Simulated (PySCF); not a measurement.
The aim was a calculation of Cl$_{3}$NbO, charge -1, doublet, geometry from GFN2-xTB (such geometries of metal compounds can be far from the true shape) (the multiplicity is a formal guess) (all electrons, no relativity) with MN15/3-21G (PySCF).

The PySCF input:
```python
from pyscf import gto, scf, dft

mol = gto.M(
    atom='''
Nb    0.26374544   -0.31008028   -0.17162870
O     0.71843890   -0.40977562   -0.36922967
Cl    0.65892793    1.21837753    1.63717132
Cl   -0.76825073    1.60379965   -1.16911086
Cl   -1.36412926   -1.77203155    0.33659633
''',
    basis='3-21g',
    charge=-1,
    spin=1,
    verbose=4,
)

mf = dft.UKS(mol)
mf.xc = 'mn15'
mf.kernel()
```

The log (banner, timings and long lists left out):

```
PySCF version 2.14.0

[INPUT] verbose = 4
[INPUT] num. atoms = 5
[INPUT] num. electrons = 101
[INPUT] charge = -1
[INPUT] spin (= nelec alpha-beta = 2S) = 1
[INPUT] symmetry False subgroup None
[INPUT] Mole.unit = angstrom
[INPUT] Symbol           X                Y                Z      unit          X                Y                Z       unit  Magmom
[INPUT]  1 Nb     0.263745440000  -0.310080280000  -0.171628700000 AA    0.498406648203  -0.585966805828  -0.324331238115 Bohr   0.0
[INPUT]  2 O      0.718438900000  -0.409775620000  -0.369229670000 AA    1.357652758234  -0.774363694324  -0.697742953364 Bohr   0.0
[INPUT]  3 Cl     0.658927930000   1.218377530000   1.637171320000 AA    1.245193323527   2.302399848024   3.093805413793 Bohr   0.0
[INPUT]  4 Cl    -0.768250730000   1.603799650000  -1.169110860000 AA   -1.451783474697   3.030742097173  -2.209299334655 Bohr   0.0
[INPUT]  5 Cl    -1.364129260000  -1.772031550000   0.336596330000 AA   -2.577830699906  -3.348654313589   0.636074878234 Bohr   0.0

nuclear repulsion = 1027.20550561174
number of shells = 40
number of NR pGTOs = 177
number of NR cGTOs = 84
basis = 3-21g
ecp = {}

******** <class 'pyscf.dft.uks.UKS'> ********
method = UKS
initial guess = minao
damping factor = 0
level_shift factor = 0
DIIS = <class 'pyscf.scf.diis.CDIIS'>
diis_start_cycle = 1
diis_space = 8
diis_damp = 0
SCF conv_tol = 1e-09
SCF conv_tol_grad = None
SCF max_cycles = 50
direct_scf = True
direct_scf_tol = 1e-13
number electrons alpha = 51  beta = 50
XC library pyscf.dft.libxc version 7.1.2
    S. Lehtola, C. Steigemann, M. J. T. Oliveira, and M. A. L. Marques,  SoftwareX 7, 1–5 (2018)
XC functionals = mn15
    H. S. Yu, X. He, S. L. Li, and D. G. Truhlar,  Chem. Sci. 7, 5032–5051 (2016)
    H. S. Yu, X. He, S. L. Li, and D. G. Truhlar,  Chem. Sci. 7, 5032–5051 (2016)
radial grids:
    Treutler-Ahlrichs [JCP 102, 346 (1995); DOI:10.1063/1.469408] (M4) radial grids

becke partition: Becke, JCP 88, 2547 (1988); DOI:10.1063/1.454033
pruning grids: <function nwchem_prune>
grids dens level: 3
symmetrized grids: False
atomic radii adjust function: <function treutler_atomic_radii_adjust>
small_rho_cutoff = 0
Set gradient conv threshold to 3.16228e-05
tot grids = 93160
init E= -5179.84317797538

cycle= 1 E= -5158.63180661542  delta_E= 21.2  |g|=  1.3  |ddm|= 4.64
cycle= 2 E= -5156.41735828303  delta_E= 2.21  |g|=    2  |ddm|= 5.99
cycle= 3 E= -5159.14698524191  delta_E= -2.73  |g|= 0.537  |ddm|= 5.45
cycle= 4 E= -5159.33152048934  delta_E= -0.185  |g|= 0.114  |ddm|= 0.973
cycle= 5 E= -5159.34117626926  delta_E= -0.00966  |g|= 0.0568  |ddm|= 0.271
cycle= 6 E= -5159.34296892477  delta_E= -0.00179  |g|= 0.0239  |ddm|= 0.0982
cycle= 7 E= -5159.34352013244  delta_E= -0.000551  |g|= 0.00875  |ddm|= 0.0565
cycle= 8 E= -5159.3436470807  delta_E= -0.000127  |g|= 0.00179  |ddm|= 0.0385
cycle= 9 E= -5159.34365309029  delta_E= -6.01e-06  |g|= 0.000949  |ddm|= 0.00735
cycle= 10 E= -5159.34365445124  delta_E= -1.36e-06  |g|= 0.000288  |ddm|= 0.00289
cycle= 11 E= -5159.34365489826  delta_E= -4.47e-07  |g|= 0.000112  |ddm|= 0.00239
cycle= 12 E= -5159.34365499514  delta_E= -9.69e-08  |g|= 7.27e-05  |ddm|= 0.00108
cycle= 13 E= -5159.34365503108  delta_E= -3.59e-08  |g|= 4.54e-05  |ddm|= 0.000612
cycle= 14 E= -5159.34365505892  delta_E= -2.78e-08  |g|= 2.5e-05  |ddm|= 0.000744
cycle= 15 E= -5159.34365507186  delta_E= -1.29e-08  |g|= 1.33e-05  |ddm|= 0.000586
cycle= 16 E= -5159.34365507547  delta_E= -3.62e-09  |g|= 8.08e-06  |ddm|= 0.000333
cycle= 17 E= -5159.34365507623  delta_E= -7.57e-10  |g|= 5.04e-06  |ddm|= 0.000127
Extra cycle  E= -5159.34365507641  delta_E= -1.75e-10  |g|= 4.21e-06  |ddm|= 3.92e-05
converged SCF energy = -5159.34365507641  <S^2> = 0.75149051  2S+1 = 2.00149
```

**Question.** Find the mistake and give the fix.

**Answer.** Atom 2 was placed far too close to atom 1. The run ends without an error, but with the wrong result: -5159.34366 Eh against -5185.94986 Eh for the correct input (26.61 Eh). Sign: nuclear repulsion 1027.21 Eh in place of 767.21 Eh. Mend: move it back to a bonding distance.
```diff
-O     0.71843890   -0.40977562   -0.36922967
+O     1.77939030   -0.64239807   -0.83029859
```
